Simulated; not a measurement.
`C[SiH2][Si](F)(F)F` → `C[Si](F)(F)F` + `[SiH2]` at 298.15 K and 1 bar (silylene formation by 1,1-elimination).

Gas-phase electronic energies from the program, PBE0-D4/def2-TZVP geometries. CCSD(T)/CBS adds triple-zeta CCSD(T) − MP2 to the extrapolated MP2 energy (def2 sets, frozen cores). This one scheme is used for every species. Each species was taken in one conformer, which may not be the lowest.

```tsv
species	CCSD(T)/CBS energy (Eh)	H − E (kJ/mol)	S (J/(mol·K))
`C[SiH2][Si](F)(F)F`	-918.81998	192.6	389.5
`C[Si](F)(F)F`	-628.55041	140.1	315.1
`[SiH2]`	-290.19011	40.6	207.5
```

H − E and S are ideal-gas, rigid-rotor, harmonic terms from PBE0-D4/def2-TZVP, for one conformer and one mirror image of each species. 1 Eh = 2625.50 kJ/mol, R = 8.31446 J/(mol·K).

Problem. By hand: ΔE, ΔH, ΔS and ΔG.

Solution. ΔE = (-628.55041) + (-290.19011) − (-918.81998) = 0.07946 Eh = 208.6 kJ/mol. Δ(H − E) = 140.1 + 40.6 − 192.6 = -11.9, so ΔH = 196.7 kJ/mol. ΔS = 315.1 + 207.5 − 389.5 = 133.1 J/(mol·K). ΔG = 196.7 − 298.15 × (133.1)/1000 = 157.0 kJ/mol.

Problem. By hand: the equilibrium constant, and the temperature at which ΔG would vanish if ΔH and ΔS stayed fixed.

Solution. log₁₀ K = −ΔG/(RT ln 10) = -27.5. ΔG = 0 at ΔH/ΔS = 1478 K.

The number of gas molecules changes by +1, which sets the sign of ΔS. A doubt of 5 kJ/mol in ΔE shifts log₁₀ K by 0.9 here. Other conformers and mirror images would add mixing entropy, several J/(mol·K) or more a flexible species. Modes under 60 cm⁻¹, often nearly free rotors, make the harmonic entropy too high. These are equilibria of isolated gas molecules and say nothing of rates. Largest T1 diagnostic: 0.014 (customary marks: 0.02 for closed shells, 0.045 for open ones).

Wall times of runs on species here (3 to 11 atoms): PBE0-D4/def2-TZVP relaxation (3 runs), 1.3 to 42 s each; PBE0-D4/def2-TZVP vibrational analysis (3 runs), 0.9 s to 4.8 min each. They ran on 2 to 4 threads (processor not recorded). The program was a development build.
